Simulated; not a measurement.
Isomers of C3H9NSi, relaxed with PBE0-D4/def2-TZVP; electronic energies, one conformer each and not always the lowest. Functionals use def2-TZVPP; CBS adds triple-zeta CCSD(T) − MP2 to the MP2 limit of def2-TZVPP and def2-QZVPP.

Order them by energy at frozen-core CCSD(T)/CBS, lowest first. (Best estimate.)
A. `C=C([SiH3])NC`
B. `CNC1C[SiH2]1`
C. `C/N=C(\C)[SiH3]`
D. `CC(C)=N[SiH3]`
E. `C/C(N)=C\[SiH3]`
F. `C/C([SiH3])=C\N`

D (0.0 kcal/mol), E (8.7 kcal/mol), F (10.6 kcal/mol), C (21.6 kcal/mol), A (23.1 kcal/mol), B (36.4 kcal/mol).

How do PBE0-D4, B3LYP-D4, HF/CBS(def2), B2PLYP place them (kcal/mol, against `CC(C)=N[SiH3]`)? (An estimate is asked.)

The program gave:
| isomer | PBE0-D4 | B3LYP-D4 | HF/CBS(def2) | B2PLYP |
| --- | --- | --- | --- | --- |
| `C/C(N)=C\[SiH3]` | 6.5 | 8.6 | 11.7 | 9.1 |
| `C/N=C(\C)[SiH3]` | 21.4 | 21.7 | 24.8 | 22.0 |
| `C=C([SiH3])NC` | 21.4 | 22.3 | 26.5 | 23.4 |
| `CNC1C[SiH2]1` | 32.9 | 39.0 | 45.8 | 38.5 |
| `C/C([SiH3])=C\N` | 8.6 | 10.5 | 14.6 | 11.0 |

B3LYP here is the variant with VWN-RPA as its local correlation; programs differ in this.

Wall-clock times of runs on species here (14 atoms): PBE0-D4/def2-TZVPP single point (6 runs), 2.8 to 4.7 s each; CCSD(T)/def2-TZVPP single point (6 runs), 3.4 to 4.8 min each. They ran on 4 threads of Arm Neoverse V1 or Arm Neoverse V2 (where recorded). Some hosts were shared, and the program was a development build.
